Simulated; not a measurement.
# Energy profile

The step: C₂H₆AlF ([CH3][Al]([CH3])[F]) + HCl → CH₃AlClF ([CH3][Al]([F])[Cl]) + CH₄; bonds formed: C2–H5; dative contacts that become bonds: Al1–Cl6; bonds broken: Al1–C2, H5–Cl6 (atoms numbered as in the saddle structure below).

| atom | x (Å) | y (Å) | z (Å) |
| --- | --- | --- | --- |
| Al1 | -0.5568 | -0.3342 | 0.2066 |
| C2 | 1.1093 | 0.3448 | 1.1272 |
| C3 | -0.4922 | -0.7611 | -1.6808 |
| F4 | -1.5313 | -1.1843 | 1.2429 |
| H5 | -0.1623 | 1.4659 | 0.9180 |
| Cl6 | -1.3770 | 1.9862 | 0.4410 |
| H7 | 1.8701 | 0.6752 | 0.4165 |
| H8 | 1.4258 | -0.6314 | 1.5240 |
| H9 | 1.1559 | 0.9996 | 2.0053 |
| H10 | -0.0329 | 0.0432 | -2.2603 |
| H11 | 0.0878 | -1.6712 | -1.8622 |
| H12 | -1.4964 | -0.9329 | -2.0782 |

Electronic energies by CCSD(T) at an estimated basis limit (MP2 extrapolated from triple and quadruple zeta, plus CCSD(T) − MP2 in triple zeta), on PBE0-D4/def2-TZVP structures; C2H7AlClF, singlet; no counterpoise correction. Program: an electronic-structure code. Basis: def2-TZVPP and def2-QZVPP. Cores are frozen in the correlated methods. Extrapolation: Hartree–Fock as exp(−7.88 √X), correlation as X^−2.97.

(1) Give the profile in kcal/mol, counted from the separated reactants. (Judge from chemistry; the value comes from the calculation.)

The T1 diagnostic stays at or below 0.011.

Answers

(1) By the calculation:
```
                                                                                                                           point  kcal/mol
separated: C2H6AlF (linked as [CH3][Al]([CH3])[F]; Al1, C2, C3, F4, H7, H8, H9, H10, H11, H12; singlet) + HCl (H5, Cl6; singlet)      0.00
                                                                                                                 start structure     -7.19
                                                                                                                          saddle      2.66
                                                                                                                   end structure    -44.09
separated: CH3AlClF (linked as [CH3][Al]([F])[Cl]; Al1, C3, F4, Cl6, H10, H11, H12; singlet) + CH4 (C2, H5, H7, H8, H9; singlet)    -40.94
```

Hydrogen chloride, the by-product of chloride precursors, can attack films and sites by steps of this kind.

For scale, one of the runs: CCSD(T)/def2-TZVPP, 275 basis functions, launched by `dft run in.yaml --threads 8 --pin off --events-out ev --progress --plain --max-ram 19148MiB`. Time: 100 s of wall clock on 8 CPU threads of an Arm Neoverse V2; the host was shared. Peak host memory: 7.4 GiB.
